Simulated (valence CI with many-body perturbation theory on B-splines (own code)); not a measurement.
# E1 transitions of Ds LXXVII

Calculated by relativistic CI+MBPT: six valence electrons over a frozen Dirac-Fock core [Ar] 3d10, radial functions for each j: 9 s, 9 p, 8 d, 6 f, 3 g, 1 h, with the one-electron correlation potential Σ1, the two-electron term Σ2, the three-electron term Σ3, Breit, model QED; selected CI, second order for the rest, scaled by the run's own slope (own B-spline code, finite nucleus).

The last digits are not significant, and no measured levels were compared; by estimate large intervals hold to a few tenths of a per cent, small ones and those within an open d or f shell to about a per cent. Among the levels kept, up to 900 cm⁻¹ of a level comes from second order outside the variational space, and about a tenth of that is noise between levels of different J, which matters for small intervals.

Lines 151 to 171 of 171 in falling wavelength, among levels below 1166.0 eV, chosen from the strongest by gf and those to the six lowest levels. Wavelengths and rates use the calculated energies. Electric multipoles are in the length gauge with retardation, E1 and E2 with the static RPA response of the core. Weak lines are less certain than strong ones. Lines between different terms over intervals too small for the method are left out, as are lines whose strength nearly cancels. The highest levels of a list are the least certain.

Levels are named by their leading jj configuration (3d3/2^4 stands for four electrons in 3d with j = 3/2), which in mixed levels can hold well under half, so a name can repeat and another be missing. Letters in brackets count levels of one name in rising energy.

```
λ vac (Å)                               Upper                           Lower   A (s⁻¹)  S (a.u.) with core polarisation  S without
    19.77          (4s^2 4p1/2^2 4d5/2^2) J=4  (4s^2 4p1/2^2 4p3/2 4d3/2) J=3  1.19e+09                         4.07e-05   4.24e-05
    19.64          (4s^2 4p1/2^2 4d5/2^2) J=2  (4s^2 4p1/2^2 4p3/2 4d3/2) J=3  2.33e+09                         4.36e-05   4.50e-05
    19.63          (4s^2 4p1/2^2 4d5/2^2) J=2  (4s^2 4p1/2^2 4p3/2 4d3/2) J=1  3.34e+08                         6.23e-06   6.44e-06
    19.41          (4s^2 4p1/2^2 4d5/2^2) J=2  (4s^2 4p1/2^2 4p3/2 4d3/2) J=2  1.15e+09                         2.07e-05   2.14e-05
    19.18          (4s^2 4p1/2^2 4d5/2^2) J=0  (4s^2 4p1/2^2 4p3/2 4d3/2) J=1  1.12e+09                         3.90e-06   4.03e-06
    11.74            (4s 4p1/2^2 4p3/2^3) J=2      (4s^2 4p1/2^2 4p3/2^2) J=2  1.15e+13                         4.59e-02   4.78e-02
    11.67            (4s 4p1/2^2 4p3/2^3) J=1      (4s^2 4p1/2^2 4p3/2^2) J=0  6.74e+12                         1.59e-02   1.65e-02
    11.63      (4s^2 4p1/2^2 4d3/2 4f5/2) J=2      (4s^2 4p1/2^2 4p3/2^2) J=2  3.52e+11                         1.37e-03   1.43e-03
    11.55      (4s^2 4p1/2^2 4d3/2 4f5/2) J=1      (4s^2 4p1/2^2 4p3/2^2) J=0  8.39e+10                         1.91e-04   1.99e-04
    11.50            (4s 4p1/2^2 4p3/2^3) J=1      (4s^2 4p1/2^2 4p3/2^2) J=2  1.50e+13                         3.38e-02   3.52e-02
    11.49      (4s^2 4p1/2^2 4d3/2 4f5/2) J=3      (4s^2 4p1/2^2 4p3/2^2) J=2  5.04e+10                         2.64e-04   2.76e-04
    11.38      (4s^2 4p1/2^2 4d3/2 4f5/2) J=1      (4s^2 4p1/2^2 4p3/2^2) J=2  5.91e+11                         1.29e-03   1.35e-03
    11.17      (4s^2 4p1/2 4p3/2^2 4d3/2) J=1      (4s^2 4p1/2^2 4p3/2^2) J=0  6.48e+11                         1.34e-03   1.40e-03
    11.02  (4s^2 4p1/2 4p3/2^2 4d3/2) J=2 [a]      (4s^2 4p1/2^2 4p3/2^2) J=2  9.46e+09                         3.13e-05   3.29e-05
    11.02      (4s^2 4p1/2 4p3/2^2 4d3/2) J=1      (4s^2 4p1/2^2 4p3/2^2) J=2  1.43e+12                         2.84e-03   2.96e-03
    11.00      (4s^2 4p1/2^2 4d3/2 4f7/2) J=3      (4s^2 4p1/2^2 4p3/2^2) J=2  2.87e+08                         1.32e-06   1.38e-06
    10.95  (4s^2 4p1/2 4p3/2^2 4d3/2) J=3 [a]      (4s^2 4p1/2^2 4p3/2^2) J=2  5.47e+11                         2.48e-03   2.60e-03
    10.94      (4s^2 4p1/2^2 4d3/2 4f7/2) J=2      (4s^2 4p1/2^2 4p3/2^2) J=2  5.02e+04                         1.62e-10   3.17e-10
    10.80  (4s^2 4p1/2 4p3/2^2 4d3/2) J=2 [b]      (4s^2 4p1/2^2 4p3/2^2) J=2  1.71e+12                         5.32e-03   5.56e-03
    10.67  (4s^2 4p1/2 4p3/2^2 4d3/2) J=3 [b]      (4s^2 4p1/2^2 4p3/2^2) J=2  3.45e+13                         1.45e-01   1.51e-01
    10.64  (4s^2 4p1/2 4p3/2^2 4d3/2) J=2 [c]      (4s^2 4p1/2^2 4p3/2^2) J=2  4.27e+13                         1.27e-01   1.33e-01
```

Cost: the calculation behind this took 19 min of wall time on one thread of Intel Xeon at 2.3 GHz. The host was shared, so the time is rough.
